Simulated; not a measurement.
Program: an electronic-structure code. Geometries: PBE0-D4/def2-TZVP. ΔE: electronic, gas phase. CBS: MP2 limit from def2 TZ/QZ plus the TZ coupled-cluster correction, frozen cores. This one scheme is used for every species. Functionals use def2-TZVPP. B3LYP here is the variant with VWN-RPA as its local correlation; programs differ in this. Each species was taken in one conformer, which may not be the lowest.

Consider the cleavage of the Si–B bond: `C[SiH2]BO` + `N[PH][AlH2]` → `C[SiH2]N[PH][AlH2]` + `BO`.

(1) Is it downhill or uphill in electronic energy at CCSD(T)/CBS, and by how much? (Estimate.)

(2) What do these levels give: revPBE-D4, B3LYP-D4, r2SCANh, CCSD/def2-SVP, CCSD(T)/def2-SVP, MP2/CBS(def2)? (Estimate.)

(3) What do rigid-rotor, harmonic-oscillator terms from PBE0-D4/def2-TZVP frequencies (298.15 K, 1 bar) make of the CCSD(T)/CBS value? (Estimate.)

Largest T1 diagnostic among the species: 0.014.

Answers

(1) The program gave: Downhill: ΔE = -0.88 eV.

(2) The calculation gave: revPBE-D4 -0.74, B3LYP-D4 -0.88, r2SCANh -0.81, CCSD/def2-SVP -0.84, CCSD(T)/def2-SVP -0.84, MP2/CBS(def2) -0.98 eV.

(3) The program gave: ΔZPE = -0.05 eV, ΔH = -0.92 eV, ΔS = -4 J/(mol·K), ΔG = -0.91 eV. Modes under 50 cm⁻¹ make the entropy rough.

From PBE to PBE0 (25 % exact exchange), in def2-TZVPP and without D4, ΔE moves by −0.07 eV. Leaving LDA and LC-ωPBE aside and taking each functional with its dispersion term where it has one, the values, not all of them listed here, spread over 0.25 eV, from BHLYP-D4 to PBE-D4. LDA lies −0.06 eV from PBE without D4. At CCSD(T), def2-SVP lies +0.04 eV from the extrapolated value and def2-TZVPP +0.01 eV.

Wall-clock times of runs on species here (5 to 14 atoms): revPBE-D4/def2-TZVPP single point (4 runs), 0.55 to 3.4 s each; PBE0-D4/def2-TZVPP single point (4 runs), 0.65 to 5.5 s each; B3LYP-D4/def2-TZVPP single point (4 runs), 0.85 to 8.5 s each; CCSD(T)/def2-TZVPP single point (4 runs), 2.5 s to 17 min each. They ran on 2 to 4 threads of Arm Neoverse V1 or Arm Neoverse V2 (where recorded). Some hosts were shared with other jobs. The program was a development build.
